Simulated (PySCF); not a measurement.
The aim was a calculation of C$_{2}$H$_{6}$N (SMILES C[CH]N), doublet, geometry from GFN2-xTB with MP2/STO-3G in PySCF.

PySCF was given this input:
```python
from pyscf import gto, scf, mp

mol = gto.Mole()
mol.atom = '''
C 
C  1 1.484209
N  2 1.400889 1 118.144121
H  1 1.098870 2 112.637548 3 73.954793
H  1 107.480840 4 1.088462 2 -121.392664
H  1 1.090845 5 108.689547 4 115.804110
H  2 1.077445 3 114.628887 1 148.327191
H  3 1.010742 2 113.938629 7 -43.918635
H  3 1.011897 8 112.071504 2 130.171215
'''
mol.basis = 'sto-3g'
mol.spin = 1
mol.verbose = 4
mol.build()

mf = scf.UHF(mol)
mf.kernel()

pt = mp.MP2(mf)
pt.kernel()
print('E(MP2) = %.10f' % pt.e_tot)
```

Output, abridged:

```
PySCF version 2.14.0

[INPUT] verbose = 4
[INPUT] num. atoms = 9
[INPUT] num. electrons = 25
[INPUT] charge = 0
[INPUT] spin (= nelec alpha-beta = 2S) = 1
[INPUT] symmetry False subgroup None
[INPUT] Mole.unit = angstrom
[INPUT] Symbol           X                Y                Z      unit          X                Y                Z       unit  Magmom
[...]
nuclear repulsion = 69.5126010812929
number of shells = 15
number of NR pGTOs = 63
number of NR cGTOs = 21
basis = sto-3g
ecp = {}

******** <class 'pyscf.scf.uhf.UHF'> ********
method = UHF
initial guess = minao
damping factor = 0
level_shift factor = 0
DIIS = <class 'pyscf.scf.diis.CDIIS'>
diis_start_cycle = 1
diis_space = 8
diis_damp = 0
SCF conv_tol = 1e-09
SCF conv_tol_grad = None
SCF max_cycles = 50
direct_scf = True
direct_scf_tol = 1e-13
number electrons alpha = 13  beta = 12
Set gradient conv threshold to 3.16228e-05
init E= -131.873351727877

cycle= 1 E= -131.255776669134  delta_E= 0.618  |g|= 0.253  |ddm|=  2.5
cycle= 2 E= -130.858726611902  delta_E= 0.397  |g|= 0.519  |ddm|= 2.27
cycle= 3 E= -130.961996199615  delta_E= -0.103  |g|= 0.35  |ddm|= 0.272
cycle= 4 E= -131.161058827956  delta_E= -0.199  |g|= 0.453  |ddm|= 2.28
cycle= 5 E= -131.181673383797  delta_E= -0.0206  |g|= 0.421  |ddm|= 0.0569
cycle= 6 E= -131.227522464797  delta_E= -0.0458  |g|= 0.339  |ddm|= 0.13
cycle= 7 E= -130.962017671981  delta_E= 0.266  |g|= 0.351  |ddm|= 2.26
cycle= 8 E= -130.958875305185  delta_E= 0.00314  |g|= 0.357  |ddm|= 0.0246
cycle= 9 E= -130.958802137294  delta_E= 7.32e-05  |g|= 0.357  |ddm|= 0.000692
cycle= 10 E= -130.980062381426  delta_E= -0.0213  |g|= 0.313  |ddm|= 0.0698
cycle= 11 E= -131.235436745551  delta_E= -0.255  |g|= 0.324  |ddm|= 2.25
cycle= 12 E= -131.241356383203  delta_E= -0.00592  |g|= 0.311  |ddm|= 0.04
cycle= 13 E= -131.243497540402  delta_E= -0.00214  |g|= 0.307  |ddm|= 0.0133
cycle= 14 E= -131.215292104687  delta_E= 0.0282  |g|= 0.365  |ddm|= 0.117
cycle= 15 E= -130.977398042904  delta_E= 0.238  |g|= 0.319  |ddm|= 2.26
cycle= 16 E= -130.945495464333  delta_E= 0.0319  |g|= 0.382  |ddm|= 0.121
cycle= 17 E= -130.979788279316  delta_E= -0.0343  |g|= 0.314  |ddm|= 0.133

cycle= 18 E= -131.785478846617  delta_E= -0.806  |g|= 0.0939  |ddm|= 1.59
cycle= 19 E= -130.936441420769  delta_E= 0.849  |g|= 0.398  |ddm|=  1.6
cycle= 20 E= -130.922440213398  delta_E= 0.014  |g|= 0.422  |ddm|= 0.0584
cycle= 21 E= -131.78249433767  delta_E= -0.86  |g|= 0.0946  |ddm|= 1.61
cycle= 22 E= -131.204267423371  delta_E= 0.578  |g|= 0.383  |ddm|= 1.62
cycle= 23 E= -131.204231274404  delta_E= 3.61e-05  |g|= 0.383  |ddm|= 0.0236
cycle= 24 E= -131.209337402089  delta_E= -0.00511  |g|= 0.373  |ddm|= 0.119
cycle= 25 E= -131.230629370255  delta_E= -0.0213  |g|= 0.332  |ddm|= 0.0825
cycle= 26 E= -131.775475144827  delta_E= -0.545  |g|= 0.116  |ddm|= 1.59
cycle= 27 E= -131.779585292022  delta_E= -0.00411  |g|= 0.103  |ddm|= 0.0472
cycle= 28 E= -131.785137703328  delta_E= -0.00555  |g|= 0.0899  |ddm|= 0.0673
cycle= 29 E= -131.782106605288  delta_E= 0.00303  |g|= 0.123  |ddm|= 0.105
cycle= 30 E= -131.785650185793  delta_E= -0.00354  |g|= 0.113  |ddm|= 0.0926
cycle= 31 E= -131.79070246222  delta_E= -0.00505  |g|= 0.0893  |ddm|= 0.0562
cycle= 32 E= -131.798205469139  delta_E= -0.0075  |g|= 0.0306  |ddm|= 0.146
cycle= 33 E= -131.79896236319  delta_E= -0.000757  |g|= 0.0113  |ddm|= 0.0413
cycle= 34 E= -131.799092319691  delta_E= -0.00013  |g|= 0.00117  |ddm|= 0.0273
cycle= 35 E= -131.799094694178  delta_E= -2.37e-06  |g|= 0.000427  |ddm|= 0.00461
cycle= 36 E= -131.799094866525  delta_E= -1.72e-07  |g|= 0.0001  |ddm|= 0.000847
cycle= 37 E= -131.799094885946  delta_E= -1.94e-08  |g|= 3.42e-05  |ddm|= 0.000323
cycle= 38 E= -131.799094888056  delta_E= -2.11e-09  |g|= 8.18e-06  |ddm|= 0.000117
cycle= 39 E= -131.799094888166  delta_E= -1.1e-10  |g|= 2.76e-06  |ddm|= 2.47e-05
Extra cycle  E= -131.799094888178  delta_E= -1.23e-11  |g|= 1.52e-06  |ddm|= 6.18e-06
converged SCF energy = -131.799094888178  <S^2> = 1.7860778  2S+1 = 2.8538239

******** <class 'pyscf.mp.ump2.UMP2'> ********
nocc = (np.int64(13), np.int64(12)), nmo = (21, 21)
E(UMP2) = -131.914800108794  E_corr = -0.11570522061637
E(SCS-UMP2) = -131.926104584182  E_corr = -0.127009696004299
E_corr(same-spin) = -0.0136575793100132
E_corr(oppo-spin) = -0.102047641306356
E(MP2) = -131.9148001088
```

Task: Why isn't this the intended calculation, and what should change?

Result: Distance and angle are swapped in row 5. The run ends without an error, but with the wrong result: -131.91480 Eh against -132.11477 Eh for the correct input (125.5 kcal/mol). Signs: nuclear repulsion 69.51 Eh in place of 76.51 Eh; <S^2> 1.79 in place of 0.76; MP2 correlation energy -0.1157 Eh in place of -0.1334 Eh. Mend: distance first, then angle.
```diff
 H  1 1.098870 2 112.637548 3 73.954793
-H  1 107.480840 4 1.088462 2 -121.392664
+H  1 1.088462 4 107.480840 2 -121.392664
 H  1 1.090845 5 108.689547 4 115.804110
```
